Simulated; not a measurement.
Steps of a relaxation of C₂H₆AlFO, SMILES `C[O][Al]([CH3])[F]` with RKS PBE0-D4/def2-TZVP.

```sh
$ dft run in.yaml --threads 4 --pin off --events-out ev --progress --plain --max-ram 10444MiB
```

```yaml
crystal:
  periodic: [false, false, false]
  atoms:
    - {symbol: C, position_ang: [-1.914907, 1.181461, -0.272016]}
    - {symbol: O, position_ang: [-0.936164, 0.208428, -0.016937]}
    - {symbol: Al, position_ang: [0.764887, 0.087526, -0.054567]}
    - {symbol: C, position_ang: [1.642974, -1.580341, 0.407640]}
    - {symbol: F, position_ang: [1.647462, 1.449818, -0.497914]}
    - {symbol: H, position_ang: [-2.570542, 0.866028, -1.115780]}
    - {symbol: H, position_ang: [-2.569622, 1.317544, 0.618872]}
    - {symbol: H, position_ang: [-1.487131, 2.177557, -0.532249]}
    - {symbol: H, position_ang: [2.104890, -2.039050, -0.491841]}
    - {symbol: H, position_ang: [2.458309, -1.416472, 1.141933]}
    - {symbol: H, position_ang: [0.925243, -2.309399, 0.833259]}
basis:
  gaussian: {orbitals: def2-TZVP}
hamiltonian: {xc: pbe0, dispersion: d4}
relax: {f_tol: 0.005, max_steps: 150}
```

Positions (Å) and forces (eV/Å) along the path, 13 of 20 steps:

```xyz
11
step=1 energy=-13528.9616 eV
C    -1.915    1.181   -0.272   -0.308    0.303   -0.086
O    -0.936    0.208   -0.017    0.485    0.162   -0.075
Al    0.765    0.088   -0.055   -0.339    0.549   -0.124
C     1.643   -1.580    0.408    0.183   -0.288    0.058
F     1.647    1.450   -0.498   -0.410   -0.651    0.206
H    -2.571    0.866   -1.116    0.394    0.110    0.433
H    -2.570    1.318    0.619    0.397   -0.113   -0.431
H    -1.487    2.178   -0.532   -0.153   -0.552    0.144
H     2.105   -2.039   -0.492   -0.208    0.206    0.437
H     2.458   -1.416    1.142   -0.388   -0.085   -0.355
H     0.925   -2.309    0.833    0.346    0.358   -0.208
11
step=2 energy=-13529.0101 eV
C    -1.906    1.178   -0.272   -0.126    0.138   -0.033
O    -0.938    0.204   -0.013    0.407   -0.022   -0.009
Al    0.750    0.087   -0.048   -0.188    0.350   -0.114
C     1.635   -1.571    0.404    0.066   -0.075    0.014
F     1.624    1.438   -0.496   -0.248   -0.383    0.133
H    -2.548    0.864   -1.108    0.113    0.041    0.136
H    -2.548    1.315    0.611    0.111   -0.027   -0.139
H    -1.468    2.156   -0.529   -0.053   -0.165    0.041
H     2.095   -2.023   -0.485   -0.065    0.067    0.119
H     2.441   -1.408    1.131   -0.110   -0.020   -0.094
H     0.928   -2.295    0.824    0.092    0.097   -0.054
11
step=3 energy=-13529.0205 eV
C    -1.897    1.177   -0.271   -0.023    0.017   -0.010
O    -0.936    0.198   -0.014    0.033   -0.028   -0.005
Al    0.737    0.081   -0.055    0.005    0.054    0.031
C     1.631   -1.566    0.402    0.002    0.001   -0.012
F     1.601    1.426   -0.482   -0.021   -0.037   -0.002
H    -2.541    0.863   -1.099   -0.015   -0.005   -0.015
H    -2.530    1.321    0.610   -0.009    0.004    0.017
H    -1.453    2.144   -0.534    0.014    0.014   -0.002
H     2.095   -2.013   -0.482    0.011   -0.015   -0.011
H     2.429   -1.397    1.128    0.007    0.007    0.007
H     0.931   -2.291    0.819   -0.005   -0.013    0.002
11
step=5 energy=-13529.0208 eV
C    -1.899    1.179   -0.272   -0.006    0.012   -0.001
O    -0.938    0.198   -0.011    0.000   -0.009    0.001
Al    0.735    0.081   -0.047   -0.004   -0.003   -0.001
C     1.632   -1.567    0.402    0.002    0.000    0.001
F     1.598    1.422   -0.485    0.002    0.002    0.000
H    -2.543    0.864   -1.100    0.001   -0.001    0.001
H    -2.532    1.326    0.609    0.001    0.000    0.000
H    -1.452    2.144   -0.536    0.001   -0.001   -0.001
H     2.098   -2.009   -0.484    0.001    0.001   -0.001
H     2.431   -1.398    1.128    0.000    0.000    0.001
H     0.935   -2.297    0.816    0.001   -0.002    0.000
11
step=6 energy=-13529.0209 eV
C    -1.899    1.180   -0.272    0.001    0.006   -0.001
O    -0.939    0.198   -0.011   -0.003   -0.006   -0.002
Al    0.733    0.080   -0.047   -0.004   -0.003    0.007
C     1.633   -1.567    0.402    0.001    0.000   -0.001
F     1.597    1.421   -0.483    0.002    0.003   -0.002
H    -2.545    0.863   -1.098    0.001    0.000    0.002
H    -2.531    1.330    0.609    0.002    0.000   -0.001
H    -1.451    2.143   -0.540    0.000   -0.001    0.000
H     2.101   -2.007   -0.484    0.001    0.000    0.000
H     2.430   -1.397    1.130   -0.001    0.001    0.000
H     0.937   -2.300    0.814    0.001    0.000   -0.001
11
step=7 energy=-13529.0209 eV
C    -1.900    1.181   -0.273    0.011   -0.004    0.001
O    -0.942    0.196   -0.010   -0.008   -0.002   -0.004
Al    0.730    0.077   -0.047    0.000   -0.002    0.011
C     1.633   -1.568    0.401    0.000    0.000   -0.004
F     1.594    1.419   -0.481    0.001    0.003   -0.004
H    -2.550    0.863   -1.094    0.000    0.002    0.002
H    -2.527    1.338    0.611    0.002    0.001   -0.002
H    -1.448    2.141   -0.547   -0.003   -0.001    0.000
H     2.108   -2.002   -0.483    0.000    0.000    0.003
H     2.427   -1.396    1.134   -0.003    0.001   -0.001
H     0.940   -2.307    0.809    0.000    0.003   -0.002
11
step=9 energy=-13529.0210 eV
C    -1.899    1.182   -0.273    0.005   -0.001    0.003
O    -0.948    0.191   -0.008   -0.007    0.000   -0.002
Al    0.725    0.073   -0.044    0.010    0.005    0.002
C     1.635   -1.569    0.401    0.001   -0.005   -0.003
F     1.585    1.417   -0.480   -0.003   -0.002   -0.001
H    -2.560    0.861   -1.083    0.001    0.002    0.002
H    -2.516    1.356    0.615    0.003    0.000   -0.004
H    -1.441    2.135   -0.563   -0.003   -0.004    0.001
H     2.126   -1.990   -0.482   -0.003    0.003    0.007
H     2.416   -1.396    1.146   -0.004   -0.002   -0.003
H     0.943   -2.318    0.792    0.002    0.005   -0.003
11
step=10 energy=-13529.0210 eV
C    -1.898    1.182   -0.272   -0.003    0.003    0.003
O    -0.950    0.188   -0.008   -0.003    0.001   -0.002
Al    0.724    0.073   -0.045    0.008    0.006   -0.002
C     1.635   -1.569    0.400    0.003   -0.008    0.000
F     1.582    1.417   -0.483   -0.003   -0.004    0.000
H    -2.566    0.859   -1.077    0.002    0.002    0.004
H    -2.509    1.363    0.619    0.004   -0.001   -0.006
H    -1.438    2.132   -0.570   -0.003   -0.006    0.002
H     2.136   -1.984   -0.479   -0.004    0.004    0.009
H     2.408   -1.397    1.154   -0.006   -0.002   -0.004
H     0.941   -2.321    0.781    0.004    0.005   -0.003
11
step=11 energy=-13529.0211 eV
C    -1.897    1.182   -0.271   -0.006    0.004    0.001
O    -0.950    0.187   -0.009    0.001    0.003   -0.001
Al    0.724    0.073   -0.047    0.002    0.003   -0.001
C     1.634   -1.569    0.400    0.005   -0.009    0.000
F     1.580    1.418   -0.487   -0.002   -0.004    0.000
H    -2.570    0.857   -1.071    0.003    0.002    0.004
H    -2.503    1.368    0.623    0.005   -0.002   -0.007
H    -1.437    2.129   -0.575   -0.003   -0.006    0.002
H     2.146   -1.979   -0.476   -0.004    0.004    0.009
H     2.399   -1.399    1.162   -0.006   -0.002   -0.005
H     0.938   -2.324    0.771    0.006    0.006   -0.003
11
step=13 energy=-13529.0211 eV rejected
C    -1.897    1.182   -0.266   -0.007   -0.007    0.000
O    -0.947    0.187   -0.012    0.012    0.008   -0.004
Al    0.726    0.072   -0.058   -0.014   -0.004    0.011
C     1.634   -1.568    0.399    0.020   -0.024    0.005
F     1.582    1.414   -0.509    0.003    0.003   -0.004
H    -2.586    0.851   -1.050    0.005    0.004    0.006
H    -2.485    1.379    0.637    0.002    0.001   -0.007
H    -1.440    2.125   -0.589   -0.001   -0.004    0.002
H     2.186   -1.962   -0.460   -0.017    0.010    0.027
H     2.365   -1.405    1.197   -0.027   -0.004   -0.027
H     0.928   -2.333    0.730    0.023    0.016   -0.009
11
step=18 energy=-13529.0212 eV
C    -1.898    1.184   -0.262    0.001    0.001    0.000
O    -0.945    0.194   -0.003   -0.001   -0.002   -0.001
Al    0.727    0.071   -0.063    0.002    0.002    0.002
C     1.633   -1.569    0.399    0.004   -0.004    0.000
F     1.587    1.404   -0.532   -0.001   -0.001   -0.001
H    -2.585    0.848   -1.045    0.000    0.000    0.000
H    -2.487    1.382    0.640    0.000    0.000    0.000
H    -1.445    2.128   -0.587    0.000    0.000    0.000
H     2.208   -1.949   -0.450   -0.004    0.002    0.006
H     2.344   -1.407    1.214   -0.005   -0.001   -0.005
H     0.927   -2.342    0.708    0.003    0.003   -0.001
11
step=19 energy=-13529.0212 eV rejected
C    -1.898    1.185   -0.261    0.000    0.004   -0.001
O    -0.945    0.194   -0.003   -0.003   -0.002    0.004
Al    0.727    0.070   -0.063    0.003    0.000   -0.008
C     1.633   -1.569    0.400    0.001    0.000    0.001
F     1.586    1.401   -0.538   -0.002   -0.002    0.003
H    -2.585    0.849   -1.044    0.000    0.000    0.000
H    -2.487    1.382    0.641    0.001   -0.001    0.000
H    -1.445    2.128   -0.586    0.000    0.000    0.000
H     2.213   -1.947   -0.447    0.000    0.001    0.000
H     2.340   -1.407    1.218    0.001   -0.001    0.000
H     0.928   -2.344    0.704   -0.001    0.001    0.000
11
step=20 energy=-13529.0212 eV
C    -1.898    1.185   -0.261    0.000    0.002   -0.001
O    -0.945    0.194   -0.004   -0.002   -0.002    0.001
Al    0.727    0.070   -0.064    0.002    0.002    0.001
C     1.633   -1.569    0.400    0.000   -0.001   -0.002
F     1.586    1.403   -0.535   -0.001   -0.001    0.000
H    -2.585    0.849   -1.045    0.000    0.000    0.000
H    -2.487    1.381    0.640    0.000    0.000    0.000
H    -1.444    2.128   -0.586    0.000    0.000    0.000
H     2.210   -1.948   -0.448    0.001    0.000    0.000
H     2.342   -1.406    1.217    0.000    0.000    0.000
H     0.928   -2.343    0.706   -0.001    0.000    0.000
```

It took 46 s on 4 threads of an Arm Neoverse V2 on a shared host, with 0.49 GiB of host memory at the peak.
